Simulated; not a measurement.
Reaction (formal exchange of groups at a B–C bond): `BCC(C)N` + `C/C=C(\F)OC` → `BO/C(F)=C/C` + `CCC(C)N`

Isolated molecules relaxed with PBE0-D4/def2-TZVP; ΔE leaves out vibrations. CCSD(T)/CBS adds triple-zeta CCSD(T) − MP2 to the extrapolated MP2 energy (def2 sets, frozen cores). Double bonds are as drawn, so ΔE can hold a change between cis and trans. One conformer a species, not always the lowest.

| species | HF/CBS(def2) energy (Eh) |
| --- | --- |
| `BCC(C)N` | -198.62292 |
| `C/C=C(\F)OC` | -329.96703 |
| `BO/C(F)=C/C` | -316.23655 |
| `CCC(C)N` | -212.41920 |

Q: Work out ΔE.

A: ΔE = (-316.23655) + (-212.41920) − (-198.62292) − (-329.96703) = -0.06580 Eh = -1.79 eV. CCSD(T)/CBS gives -1.84 eV.

Largest T1 diagnostic among the species: 0.013.

In def2-TZVPP, CCSD(T) changes the Hartree–Fock value by −0.05 eV (the triples alone add −0.01 eV) and MP2 changes it by −0.09 eV.

Wall times of runs on species here: CCSD(T)/def2-TZVPP single point (4 runs), 4.3 to 17 min each. They ran on 4 threads of various Arm Neoverse and Intel Xeon processors. Shared hosts; development build.
